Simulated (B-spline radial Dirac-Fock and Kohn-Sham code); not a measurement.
ΔSCF core binding energies without Breit or QED terms, calculated with an atomic code on a B-spline grid.

A sound run for the free mendelevium atom, [Rn] 5f13 7s2: The ground state converged in 12 iterations, with total energy -35792.95034 Ha, virial ratio 1.77201 and highest orbital energy -5.62 eV. ΔSCF binding energies: K (1s) 146553.6 eV, L3 (2p3/2) 21439.4 eV, M5 (3d5/2) 4631.0 eV.

A second run, with one unsound setting: The ground state had not converged after 72 iterations, with total energy -35792.94968 Ha, virial ratio 1.77213 and highest orbital energy -5.61 eV. ΔSCF binding energies: K (1s) 146553.6 eV, L3 (2p3/2) 21439.3 eV, M5 (3d5/2) 4631.0 eV (not all states converged, so these are not final).

```
iter   energy (Ha)        error
   1   -35789.14500740  5.25e+00
   2   -35765.50327953  6.59e-01
   3   -35791.70269625  3.42e-01
   4   -35791.88895467  3.23e-01
   5   -35792.04318492  3.05e-01
   6   -35792.17203120  2.88e-01
   7   -35792.28041439  2.73e-01
   8   -35792.37208980  2.58e-01
   9   -35792.44998760  2.44e-01
  17   -35792.78223353  1.76e-01
  25   -35792.88853607  1.29e-01
  33   -35792.92580738  9.55e-02
  41   -35792.93987436  7.10e-02
  49   -35792.94557109  5.30e-02
  57   -35792.94803976  3.97e-02
  65   -35792.94917725  2.98e-02
  72   -35792.94967936  2.33e-02
```

Task: Which fault fits the second run best?
A. nuclear radius in wrong units
B. damping too heavy
C. box too small
D. spline order too low

Result: B. The input had damp = 0.97; ndamp = 100: damp is so close to 1 that the orbitals hardly move in each step.
